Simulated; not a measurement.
**Molecular dynamics of Ti4CSe8**

Input:

```yaml
accuracy: low
crystal:
  lattice:
    - [7.08, 0.0, 0.0]
    - [-3.54, 6.13146, 0.0]
    - [0.0, 0.0, 13.9]
  atoms:
    - { symbol: Ti, position: [0.02663779, 0.02285923, 0.18193778] }
    - { symbol: Se, position: [0.3418754, 0.18102977, 0.29867076] }
    - { symbol: Se, position: [0.18094065, 0.34015934, 0.06294577] }
    - { symbol: Ti, position: [0.00848236, 0.5144654, 0.15650772] }
    - { symbol: Se, position: [0.33087704, 0.67544396, 0.30039042] }
    - { symbol: Se, position: [0.181523, 0.86053131, 0.06268028] }
    - { symbol: Ti, position: [0.4988557, 0.0230944, 0.18194459] }
    - { symbol: Se, position: [0.84656592, 0.19062453, 0.300371] }
    - { symbol: Se, position: [0.66164404, 0.34022918, 0.06298972] }
    - { symbol: Ti, position: [0.49841625, 0.49485133, 0.18199387] }
    - { symbol: Se, position: [0.8468465, 0.67547747, 0.30037118] }
    - { symbol: Se, position: [0.67467782, 0.84676618, 0.08652191] }
    - { symbol: C, position: [0.00796784, 0.51368159, 0.2996531] }
basis:
  ecutwfc: 420.0
kpoints:
  mp_grid: { grid: [2, 2, 1] }
hamiltonian:
  xc: pbe
  dispersion: d3bj
scf:
  occupations: { method: fermi_dirac, width: 0.15 }
  lower_state_search: "off"
md:
  timestep: 1
  n_steps: 250
  ensemble: nve
  temperature: 1400.0
  initial_velocities: maxwell_boltzmann
  seed: 275599
```

Command:

```bash
$ dft run input.yaml --threads 2 --pin off --max-ram 5120MiB --backend cpu --events-out ev --progress --plain --runs-dir out
```

It starts from a relaxed structure.

Output, in part (step lines):

```
md step     0: t =     0.00 fs  T =  1400.0 K  F+E_penalty+E_count = -54015.75392713 eV  E_kin = 2.171568 eV  conserved = -54013.58235915 eV  (9 SCF iters)
md step     1: t =     1.00 fs  T =  1397.6 K  F+E_penalty+E_count = -54015.75014260 eV  E_kin = 2.167782 eV  conserved = -54013.58236042 eV  (7 SCF iters)
md step     2: t =     2.00 fs  T =  1391.0 K  F+E_penalty+E_count = -54015.73993824 eV  E_kin = 2.157583 eV  conserved = -54013.58235565 eV  (7 SCF iters)
md step     3: t =     3.00 fs  T =  1380.3 K  F+E_penalty+E_count = -54015.72340276 eV  E_kin = 2.141057 eV  conserved = -54013.58234549 eV  (7 SCF iters)
md step     4: t =     4.00 fs  T =  1365.7 K  F+E_penalty+E_count = -54015.70071378 eV  E_kin = 2.118383 eV  conserved = -54013.58233032 eV  (7 SCF iters)
md step     5: t =     5.00 fs  T =  1347.3 K  F+E_penalty+E_count = -54015.67213147 eV  E_kin = 2.089820 eV  conserved = -54013.58231104 eV  (3 SCF iters)
md step     6: t =     6.00 fs  T =  1325.3 K  F+E_penalty+E_count = -54015.63798915 eV  E_kin = 2.055701 eV  conserved = -54013.58228850 eV  (3 SCF iters)
md step     7: t =     7.00 fs  T =  1300.0 K  F+E_penalty+E_count = -54015.59868095 eV  E_kin = 2.016418 eV  conserved = -54013.58226325 eV  (3 SCF iters)
[... lines left out ...]
md step   248: t =   248.00 fs  T =   698.7 K  F+E_penalty+E_count = -54014.66577521 eV  E_kin = 1.083742 eV  conserved = -54013.58203332 eV  (2 SCF iters)
md step   249: t =   249.00 fs  T =   701.9 K  F+E_penalty+E_count = -54014.67077121 eV  E_kin = 1.088731 eV  conserved = -54013.58204036 eV  (3 SCF iters)
md step   250: t =   250.00 fs  T =   704.2 K  F+E_penalty+E_count = -54014.67427328 eV  E_kin = 1.092226 eV  conserved = -54013.58204700 eV  (7 SCF iters)
```

The steps, from the saved trajectory:

```csv
time (fs),T (K),potential energy less start (eV),conserved less start (meV/atom)
0.0,1400,0.000,0.00
8.0,1272,0.199,0.01
16.0,972,0.665,0.02
24.0,642,1.176,0.04
32.0,418,1.524,0.05
40.0,394,1.560,0.05
48.0,523,1.360,0.03
56.0,665,1.141,0.02
64.0,721,1.053,0.02
72.0,709,1.072,0.03
80.0,704,1.080,0.02
88.0,646,1.170,0.03
96.0,565,1.295,0.04
104.0,535,1.343,0.03
112.0,496,1.403,0.03
120.0,465,1.451,0.04
128.0,491,1.411,0.04
136.0,573,1.283,0.04
144.0,695,1.094,0.03
152.0,760,0.992,0.02
160.0,740,1.024,0.03
168.0,717,1.060,0.04
176.0,726,1.046,0.03
184.0,697,1.091,0.03
192.0,651,1.163,0.04
200.0,688,1.105,0.04
208.0,788,0.950,0.03
216.0,839,0.871,0.01
224.0,752,1.005,0.03
232.0,642,1.177,0.05
240.0,651,1.163,0.03
248.0,699,1.088,0.03
```

All steps were run. The conserved energy stayed within 0.053 meV per atom of its start (net change 0.024 meV per atom), so the integration is sound. The temperature averaged 0.50 of the 1400 K drawn at the start: a run that starts near a minimum puts about half its kinetic energy into the potential. A run of 0.25 ps of so small a system gives no equilibrium averages. Limits of this set-up: coarse k mesh, slab without dipole correction, low accuracy level.

Mean squared displacements from the first frame to the last, about the centre of mass: Ti 0.06 Å², Se 0.05 Å², C 0.02 Å².

Last frame:

```xyz
13
Lattice="7.0800 0.0000 0.0000 -3.5400 6.1315 0.0000 0.0000 0.0000 13.9000" Properties=species:S:1:pos:R:3
Ti -0.088 0.301 2.652
Se 1.935 1.224 3.892
Se 0.198 2.056 0.936
Ti -1.763 3.056 2.235
Se -0.145 4.172 4.178
Se -1.797 5.285 0.998
Ti 3.341 -0.103 2.555
Se 5.496 1.094 4.444
Se 3.402 1.944 0.805
Ti 1.939 3.183 2.396
Se 3.470 4.043 4.126
Se 1.773 5.418 1.073
C -1.851 3.064 4.195
```

Time of the run: 23 min on 2 threads of Arm Neoverse V1, with other jobs on the host, peak memory 1.3 GiB.
